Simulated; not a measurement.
The gradient vanishes at this geometry of InF2(OH) (point group Cs).

```xyz
5

In     0.1076     0.4563     0.0769
F      2.0346     0.3354     0.0237
F     -0.5949     2.2158     0.3922
O     -1.0381    -1.1050    -0.1732
H     -0.5092    -1.9025    -0.3197
```
Charge 0, spin multiplicity 1.

Question: Minimum or saddle, according to frozen-core MP2/def2-TZVP with def2 ECPs, restricted as run?

Answer: Minimum. Vibrational wavenumbers (cm⁻¹): 112, 135, 148, 300, 610, 633, 658, 861, 3804.
